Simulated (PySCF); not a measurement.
**31P chemical shifts**

- structure optimised with GFN2-xTB
- σ from GIAO-PBE0/pcSseg-1
- code: PySCF
- fast rotation and ring inversion assumed for equivalent nuclei, relativity neglected, isolated molecule, one computed conformer

Shieldings were converted by a linear fit to measured shifts: 31P: δ = 270.09 − 0.828σ (rms 18.1 ppm, 64 shifts vs H3PO4, solution or neat liquid). A few per cent of atoms miss by over 2 rms, more outside the fitted compound classes.

Question: Give the 31P shifts of `Cc1cn(C)cp1`, `C#Cc1ccpc(C)c1Cl`, `Cc1cn(C2CC2)cp1`, `C#CPc1ccc(Cl)cc1`, `CC(C)c1ncccp1`.

Answer: 
```
        compound                                     environment  δ (ppm)
     Cc1cn(C)cp1  phosphorus bonded to 2 C, in a 5-membered ring    104.7
C#Cc1ccpc(C)c1Cl  phosphorus bonded to 2 C, in a 6-membered ring    205.0
 Cc1cn(C2CC2)cp1  phosphorus bonded to 2 C, in a 5-membered ring    109.2
C#CPc1ccc(Cl)cc1                     phosphorus bonded to 2 C, H    -83.1
   CC(C)c1ncccp1  phosphorus bonded to 2 C, in a 6-membered ring    179.8
```

Question: Match the shifts 214.4, 176.2, 98.6, 75.8, -75.3 ppm to `Cc1cpcn1C1CC1`, `P#CN1CCCC1`, `CCc1cpcnc1C`, `CC(C)=Pn1cccc1`, `Cc1c[nH]c(C2CC2)p1`.

Answer: 214.4: CC(C)=Pn1cccc1 (phosphorus bonded to C, N); 176.2: CCc1cpcnc1C (phosphorus bonded to 2 C, in a 6-membered ring); 98.6: Cc1cpcn1C1CC1 (phosphorus bonded to 2 C, in a 5-membered ring); 75.8: Cc1c[nH]c(C2CC2)p1 (phosphorus bonded to 2 C, in a 5-membered ring); -75.3: P#CN1CCCC1 (phosphorus bonded to C).

Timing: 10 timed runs behind this (PBE0/pcSseg-1 NMR shielding; inputs of 15 to 19 atoms) needed 24 s to 3.6 min of wall time each (median 48 s), on one thread of various AMD EPYC, Arm Neoverse and Intel Xeon processors (where recorded). Some hosts were shared, so the times are rough.
